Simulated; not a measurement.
Gd L, configuration [Ne] 3s1 3p3 3d1 (not the ground configuration). All-electron calculation, scalar-relativistic Kohn-Sham, PBE, spin-polarised, spherical densities, point nucleus; open shells are filled with parallel spins first (spin-orbit coupling, left out, can overturn this in heavy ions). Program: a radial shooting solver on a logarithmic mesh with Libxc functionals.

Local quantities along the radius. ELF = 1/(1 + alpha^2) is the electron localisation function; alpha = (tau - tau_W)/tau_unif compares the Pauli kinetic energy density with that of the uniform gas (summed over spins); r v_xc is r times the local exchange-correlation potential of spin up (hartree bohr); s = |grad rho|/(2 (3 pi^2)^(1/3) rho^(4/3)) is the reduced gradient. tau is taken from the large components.

r (bohr)	ELF	alpha	r v_xc	s
0.000784	1.000	0.02197	-0.1101	0.9713
0.000973	1.000	0.02209	-0.1170	0.8610
0.001208	0.999	0.02251	-0.1270	0.7728
0.001499	0.999	0.02330	-0.1404	0.7032
0.00186	0.999	0.02457	-0.1575	0.6491
0.002309	0.999	0.02646	-0.1786	0.6085
0.002865	0.999	0.02924	-0.2039	0.5796
0.003556	0.999	0.03329	-0.2336	0.5612
0.004413	0.998	0.03927	-0.2676	0.5527
0.005477	0.998	0.04831	-0.3056	0.5539
0.006798	0.996	0.06250	-0.3466	0.5651
0.008505	0.993	0.08692	-0.3906	0.5879
0.01056	0.984	0.1282	-0.4321	0.6213
0.0131	0.960	0.2041	-0.4696	0.6648
0.01626	0.891	0.3499	-0.5000	0.7117
0.02018	0.719	0.6254	-0.5219	0.7404
0.02504	0.471	1.060	-0.5373	0.7033
0.03108	0.330	1.424	-0.5575	0.5584
0.03858	0.373	1.297	-0.6204	0.3785
0.04788	0.568	0.8721	-0.7293	0.3046
0.05942	0.752	0.5737	-0.8285	0.3565
0.07375	0.818	0.4716	-0.8764	0.4875
0.09153	0.746	0.5841	-0.8541	0.6702
0.1136	0.442	1.123	-0.7862	0.8246
0.141	0.284	1.587	-0.7742	0.6933
0.175	0.572	0.8645	-0.9625	0.4741
0.2172	0.815	0.4758	-1.043	0.6440
0.2695	0.833	0.4484	-0.9183	1.143
0.3345	0.677	0.6901	-0.6695	2.182
0.4151	0.259	1.689	-0.5698	4.760
0.5152	0.020	6.925	-0.3846	12.74
0.6395	0.000	52.35	-0.1528	44.70

On this mesh the ELF has minima near r = 0.034, 0.14 bohr, which separate the shells, and maxima near 0.074 (0.82), 0.24 (0.84).

Self-consistent cycle (total energy in hartree, residual of the potential): 1: -8862.083415, 9e+01; 2: -8872.757469, 6e+01; 3: -8881.085426, 4e-01; 4: -8881.122388, 2e-01; 5: -8881.116629, 9e-03; 6: -8881.116816, 2e-05; 7: -8881.116817, 9e-06; 8: -8881.116817, 5e-06; 9: -8881.116817, 2e-06; 10: -8881.116817, 1e-06; 11: -8881.116817, 4e-07; 12: -8881.116817, 6e-09.

Time and hardware: the calculation behind this took 0.19 s of wall time on one thread (processor not recorded).
